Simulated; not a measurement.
Sb II, configuration [Kr] 4d10 5s2 5p2. Calculated with a radial shooting solver on a logarithmic mesh with Libxc functionals: scalar-relativistic Kohn-Sham, BLYP, spin-polarised, spherical densities, finite nucleus; open shells are filled with parallel spins first (spin-orbit coupling, left out, can overturn this in heavy ions); Fermi nuclear charge, rms radius 4.6802 fm.

Unscreened Slater integrals over Kohn-Sham orbitals (hartree). They are taken over the spin-up orbitals.

F0(5p,5p): 0.33966
F2(5p,5p): 0.18209
F0(5p,5s): 0.37149
G1(5p,5s): 0.24164
F0(5p,4d): 0.42821
F2(5p,4d): 0.11236
G1(5p,4d): 0.037722
G3(5p,4d): 0.033407
F0(5p,4p): 0.43554
F2(5p,4p): 0.091168
G0(5p,4p): 0.017046
G2(5p,4p): 0.021643
F0(5s,5s): 0.41721
F0(5s,4d): 0.51176
G2(5s,4d): 0.067425
F0(5s,4p): 0.52389
G1(5s,4p): 0.033915
F0(4d,4d): 0.87752
F2(4d,4d): 0.44041
F4(4d,4d): 0.29027
F0(4d,4p): 0.95466
F2(4d,4p): 0.47990
G1(4d,4p): 0.60944
G3(4d,4p): 0.37543
F0(4p,4p): 1.0551
F2(4p,4p): 0.55316

Derived for the open shells (J is the average intra-shell exchange parameter used in DFT+U). 5p: J = F2/5 = 0.03642 hartree.

Timing: the run behind this needed 0.28 s on one thread (processor not recorded).
